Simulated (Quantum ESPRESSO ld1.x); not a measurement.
The run below uses ld1.x (Quantum ESPRESSO 7.5).

```
 &input
    zed=84.0,
    iswitch=1,
    rel=2,
    dft='BLYP',
    config='[Hg] 6p0 7s0',
    rel_dist='average',
    verbosity='high',
    lsmall=.true.,
    prefix='ld1',
    max_out_wfc=37,
    file_charge='ld1.rho',
 /
```

Command: `OMP_NUM_THREADS=1 ld1.x < ld1.in > ld1.out`

Output (excerpt):

```
     Program LD1 v.7.5 starts

     --------------------------- All-electron run ----------------------------

     dirac relativistic calculation

     atomic number is 84.00
     dft =BLYP   lsd =0 sic =0 latt =0  beta=0.20 tr2=1.0E-14
     Exchange-correlation= BLYP
                           (   1   3   1   3   0   0   0)
     mesh =2131 r(mesh) = 100.40211 a.u. xmin = -8.00 dx = 0.00800
     1 Ry =  13.60569312 eV, c = 137.03599908

     n l j   nl                  e(Ry)          e(Ha)          e(eV)
     Spin orbit split results
     1 0 0.5 1S 1( 2.00)   -6847.442814417   -3423.721407209 -93164.2056102
     2 0 0.5 2S 1( 2.00)   -1237.141568123    -618.570784062 -16832.1685256
     2 1 0.5 2P 1( 2.00)   -1189.136011800    -594.568005900 -16179.0196580
     2 1 1.5 2P 1( 4.00)   -1008.495411514    -504.247705757 -13721.2790850
     3 0 0.5 3S 1( 2.00)    -302.463911209    -151.231955604  -4115.2311567
     3 1 0.5 3P 1( 2.00)    -280.787054123    -140.393527062  -3820.3024913
     3 1 1.5 3P 1( 4.00)    -240.201881207    -120.100940604  -3268.1130833
     4 0 0.5 4S 1( 2.00)     -72.619505683     -36.309752842   -988.0387091
     4 1 0.5 4P 1( 2.00)     -63.158831487     -31.579415744   -859.3196792
     4 1 1.5 4P 1( 4.00)     -53.086717905     -26.543358953   -722.2815927
     3 2 1.5 3D 1( 4.00)    -204.873925928    -102.436962964  -2787.4517651
     3 2 2.5 3D 1( 6.00)    -196.306234303     -98.153117151  -2670.8823821
     5 0 0.5 5S 1( 2.00)     -15.577056102      -7.788528051   -211.9366451
     5 1 0.5 5P 1( 2.00)     -12.244139514      -6.122069757   -166.5900048
     5 1 1.5 5P 1( 4.00)     -10.238536071      -5.119268035   -139.3023798
     4 2 1.5 4D 1( 4.00)     -37.748945376     -18.874472688   -513.6005665
     4 2 2.5 4D 1( 6.00)     -35.870349818     -17.935174909   -488.0409718
     6 0 0.5 6S 1( 2.00)      -3.957868301      -1.978934151    -53.8495415
     5 2 1.5 5D 1( 4.00)      -5.532198829      -2.766099414    -75.2693996
     5 2 2.5 5D 1( 6.00)      -5.272859705      -2.636429852    -71.7409110
     4 3 2.5 4F 1( 6.00)     -15.919910576      -7.959955288   -216.6014178
     4 3 3.5 4F 1( 8.00)     -15.480316688      -7.740158344   -210.6204383
     6 1 0.5 6P 1( 0.00)      -3.121240820      -1.560620410    -42.4666448
     6 1 1.5 6P 1( 0.00)      -2.824141535      -1.412070768    -38.4244031
     7 0 0.5 7S 1( 0.00)      -1.733128676      -0.866564338    -23.5804169
     Averaged results
     1 0     1S 1( 2.00)   -6847.442814417   -3423.721407209 -93164.2056102
     2 0     2S 1( 2.00)   -1237.141568123    -618.570784062 -16832.1685256
     2 1     2P 1( 6.00)   -1068.708944943    -534.354472471 -14540.5259427
     3 0     3S 1( 2.00)    -302.463911209    -151.231955604  -4115.2311567
     3 1     3P 1( 6.00)    -253.730272179    -126.865136090  -3452.1762193
     4 0     4S 1( 2.00)     -72.619505683     -36.309752842   -988.0387091
     4 1     4P 1( 6.00)     -56.444089099     -28.222044550   -767.9609549
     3 2     3D 1(10.00)    -199.733310953     -99.866655476  -2717.5101353
     5 0     5S 1( 2.00)     -15.577056102      -7.788528051   -211.9366451
     5 1     5P 1( 6.00)     -10.907070552      -5.453535276   -148.3982548
     4 2     4D 1(10.00)     -36.621788041     -18.310894021   -498.2648097
     6 0     6S 1( 2.00)      -3.957868301      -1.978934151    -53.8495415
     5 2     5D 1(10.00)      -5.376595354      -2.688297677    -73.1523064
     4 3     4F 1(14.00)     -15.668714068      -7.834357034   -213.1837152
     6 1     6P 1( 0.00)      -2.923174630      -1.461587315    -39.7718170
     7 0     7S 1( 0.00)      -1.733128676      -0.866564338    -23.5804169

     final scf error:  6.7E-15 reached in  31 iterations

     Etot =  -44491.362711 Ry,  -22245.681355 Ha, -605335.827669 eV

     Ekin =   52300.214209 Ry,   26150.107104 Ha,  711580.664791 eV
     Encl = -112784.102901 Ry,  -56392.051450 Ha,-1534505.893223 eV
     Eh   =   16806.626948 Ry,    8403.313474 Ha,  228665.808688 eV
     Exc  =    -814.100967 Ry,    -407.050483 Ha,  -11076.407925 eV
```

Run on one thread of a shared host, so times are rough (Intel(R) Xeon(R) Processor @ 2.60GHz): 0.51 s of CPU time, 1.3 s wall, 31 iterations on 2131 mesh points.
